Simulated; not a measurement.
Isolated molecules relaxed with PBE0-D4/def2-TZVP; ΔE leaves out vibrations. CBS: MP2 limit from def2 TZ/QZ plus the TZ coupled-cluster correction, frozen cores. DFT in def2-TZVPP. B3LYP here is the variant with VWN-RPA as its local correlation; programs differ in this. For Ge outer-core shells are correlated without core-valence functions, which leaves a few kJ/mol of doubt a bond. Scalar relativity is left out up to krypton. Each species was taken in one conformer, which may not be the lowest.

Reaction (redistribution): `C#C[O][GeH2][SiH3]` + `C[Si](F)(F)Cl` → `C#C[O][GeH2][CH3]` + `F[Si](F)([SiH3])Cl`

`C#C[O][GeH2][SiH3]`:

Cartesian coordinates in Å:
```
C -0.494 2.441 0.271
C -0.604 1.630 -0.611
O -0.717 0.759 -1.546
Ge -0.187 -0.963 -1.157
Si 0.626 -0.965 1.085
H -0.413 3.186 1.023
H -1.454 -1.799 -1.404
H 0.856 -1.272 -2.243
H 1.790 -0.057 1.208
H -0.459 -0.596 2.024
H 1.057 -2.364 1.350
```

`C[Si](F)(F)Cl`:

Cartesian coordinates in Å:
```
C 0.616 -0.269 -0.758
Si -0.514 0.284 0.573
F -0.043 1.670 1.175
F -1.978 0.509 0.015
Cl -0.631 -1.046 2.100
H 0.646 0.474 -1.559
H 1.627 -0.403 -0.369
H 0.277 -1.218 -1.176
```

`C#C[O][GeH2][CH3]`:

```xyz
11

C     0.435    0.151   -2.642
C     0.443    0.765   -1.609
O     0.459    1.423   -0.505
Ge   -0.510    0.741    0.895
C     0.134   -1.056    1.203
H     0.441   -0.365   -3.570
H    -0.192    1.746    2.007
H    -1.978    0.799    0.448
H     0.055   -1.627    0.277
H     1.176   -1.033    1.522
H    -0.465   -1.544    1.974
```

`F[Si](F)([SiH3])Cl`:

Z-matrix (Å, degrees):
```
Si
F 1 1.585
Si 1 2.330 2 111.5
F 1 1.585 2 106.4 3 121.7
Cl 1 2.034 2 107.7 3 -123.1
H 3 1.484 1 108.3 2 179.6
H 3 1.484 1 108.3 2 -60.9
H 3 1.484 1 109.5 2 59.3
```

| level | ΔE (kcal/mol) |
| --- | --- |
| PBE | 8.5 |
| B3LYP | 8.9 |
| MP2/def2-TZVPP | 9.4 |
| SCS-MP2/def2-TZVPP | 8.9 |

What does CCSD(T)/CBS give? (Best estimate.)

The program gave: +9.3 kcal/mol. The listed levels differ from it by -0.8, -0.4, 0.1, -0.4 kcal/mol.

Largest T1 diagnostic among the species: 0.013.

CCSD(T)/CBS has its own doubt, a few kJ/mol and more with outer-core shells, so smaller differences from it don't rank the levels.

Wall times of runs on species here (8 to 11 atoms): PBE0-D4/def2-TZVPP single point (4 runs), 1.6 to 4.6 s each; PBE0-D4/def2-TZVP relaxation (4 runs), 12 to 33 s each; PBE0-D4/def2-TZVP vibrational analysis (3 runs), 60 s to 4 min each; CCSD(T)/def2-TZVPP single point (4 runs), 46 s to 5.3 min each. They ran on 4 threads of various Arm Neoverse and Intel Xeon processors (where recorded). Some hosts were shared with other jobs. The program was a development build.
